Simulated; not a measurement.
Se4+, 30 electrons, occupied as [Ar] 3d10 4s2.

Calculated with a radial shooting solver on a logarithmic mesh with Libxc functionals: scalar-relativistic Kohn-Sham, exchange-only B88, spin-polarised, spherical densities, finite nucleus; Fermi nuclear charge, rms radius 4.14 fm.

Energy parts (Ry):
part                    energy
total              -4850.07194
kinetic             4952.20323
electron-nucleus  -11584.33858
Hartree             1952.67944
exchange            -170.61604

Orbitals (lengths in bohr, moments of r in powers of bohr):
orbital  occ.  eigenvalue (Ry)   <1/r>      <r>
1s          2        -923.1088   34.56  0.04408
2s          2        -121.8648   7.632   0.1959
2p          6        -107.6652   7.477   0.1711
3s          2        -19.34913   2.490   0.5737
3p          6        -14.90596   2.339   0.5887
3d         10         -7.56085   2.043   0.6243
4s          2         -4.47241  0.8340    1.593

The highest occupied level is 4s at -60.850 eV. The density falls to 0.001 e/bohr^3 at r = 2.94 bohr.

The calculation behind this took 0.17 s of wall time on one thread (processor not recorded).
